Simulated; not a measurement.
Pt4+, configuration [Xe] 4f14 5d6 (the NIST ground configuration). All-electron calculation, scalar-relativistic Kohn-Sham, r2SCAN, spin-polarised, spherical densities, finite nucleus; open shells are filled with parallel spins first (spin-orbit coupling, left out, can overturn this in heavy ions); meta-GGA in the generalised Kohn-Sham scheme; Fermi nuclear charge, rms radius 5.427 fm. Program: a radial shooting solver on a logarithmic mesh with Libxc functionals.

Normalised radial functions P(r) = r R(r), r in bohr:

r         5s down    5d up  6s down
0.002428   0.1440   0.0001   0.0587
0.003265   0.1692   0.0002   0.0690
0.004389   0.1926   0.0004   0.0785
0.005901   0.2091   0.0009   0.0852
0.007934   0.2106   0.0021   0.0859
0.01067    0.1867   0.0045   0.0761
0.01434    0.1256   0.0096   0.0511
0.01928    0.0202   0.0199   0.0081
0.02592   -0.1217   0.0396  -0.0497
0.03457   -0.2595   0.0736  -0.1059
0.04648   -0.3291   0.1293  -0.1340
0.0625    -0.2379   0.2050  -0.0964
0.08403    0.0420   0.2805   0.0182
0.113      0.3729   0.3050   0.1526
0.1519     0.4478   0.2079   0.1805
0.2042     0.0560  -0.0398   0.0167
0.2745    -0.5292  -0.3374  -0.2195
0.3691    -0.6298  -0.4569  -0.2404
0.4963     0.0501  -0.2234   0.0633
0.6672     0.9287   0.2801   0.3885
0.8971     1.2312   0.7600   0.3261
1.196      0.8876   0.9449  -0.1354
1.609      0.3805   0.7972  -0.6358
2.163      0.0930   0.4690  -0.7902
2.908      0.0114   0.1825  -0.5573
3.909      0.0006   0.0418  -0.2246
5.256      0.0000   0.0048  -0.0469
7.067      0.0000   0.0002  -0.0043

5s down: eigenvalue -153.14 eV, 4 radial nodes at r = 0.0202, 0.0810, 0.210, 0.488 bohr, <r> = 0.945 bohr, 90 % of the charge inside 1.35 bohr. 5d up: eigenvalue -54.594 eV, 2 radial nodes at r = 0.196, 0.572 bohr, <r> = 1.42 bohr, 90 % of the charge inside 2.11 bohr. 6s down (empty): eigenvalue -40.747 eV, 5 radial nodes at r = 0.0202, 0.0808, 0.208, 0.473, 1.11 bohr, <r> = 2.26 bohr, 90 % of the charge inside 3.20 bohr.

Time and hardware: the run behind this needed 0.37 s of wall time on one thread (processor not recorded).
